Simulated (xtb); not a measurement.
Someone meant to run GFN2-xTB run with xtb on OW, triplet, at a GFN2-xTB geometry (such geometries of metal compounds can be far from the true shape), atoms displaced at random by about 0.06 Å a coordinate.

Here is a job for xtb.
```
$ xtb mol.xyz --gfn 2 --chrg 0 --uhf 2 --opt --iterations 3 --json

# file mol.xyz
2

W     -0.13405892    -0.10778299    -0.15075344
O      0.07352651    -0.04582315     1.41027658
```

The log (banner, timings and long lists left out):

```
          ...................................................

 iter      E             dE          RMSdq      gap      omega  full diag
   1     -1.6226470 -0.162265E+01  0.598E+01    1.23       0.0  T
   2     -2.0767250 -0.454078E+00  0.130E+02    6.16       1.0  T
   3     -3.6854355 -0.160871E+01  0.886E+01    1.96       1.0  T

   *** convergence criteria cannot be satisfied within 3 iterations ***

         #    Occupation            Energy/Eh            Energy/eV
      -------------------------------------------------------------
         1        2.0000           -0.8994561             -24.4754
         2        2.0000           -0.7302441             -19.8710
         3        2.0000           -0.7302441             -19.8710
         4        2.0000           -0.7278360             -19.8054
         5        1.8569           -0.2741319              -7.4595
         6        1.0715           -0.2699963              -7.3470
         7        1.0715           -0.2699963              -7.3470 (HOMO)
         8                         -0.1981284              -5.3913 (LUMO)
ERROR STOP

Error termination. Backtrace:
         9                         -0.1981284              -5.3913
        10                         -0.0176051              -0.4791
        11                          0.1981822               5.3928
        12                          0.1981822               5.3928
        13                          0.6324562              17.2100
      -------------------------------------------------------------
                  HL-Gap            0.0718679 Eh            1.9556 eV
             Fermi-level           -0.2532469 Eh           -6.8912 eV

 transition dipole moment (au) for excitation:           6           7
     X       Y       Z
  -0.0000  -0.0000   0.0000  total (au/Debye):    0.000   0.000
 dE (eV)             :    0.000
 oscillator strength :  0.21406E-47

########################################################################
[ERROR] Program stopped due to fatal error
-3- Single point calculation terminated
-2- xtb_calculator_singlepoint: Electronic structure method terminated
-1- scf: Self consistent charge iterator did not converge
########################################################################

abnormal termination of xtb
```

Q: Why isn't this the intended calculation, and what should change?

A: --iterations 3 is too few SCF cycles. The run doesn't converge: `-1- scf: Self consistent charge iterator did not converge`. Mend: leave the default.
```diff
-$ xtb mol.xyz --gfn 2 --chrg 0 --uhf 2 --opt --iterations 3 --json
+$ xtb mol.xyz --gfn 2 --chrg 0 --uhf 2 --opt --json
```
The mended run converges to -6.31384 Eh.
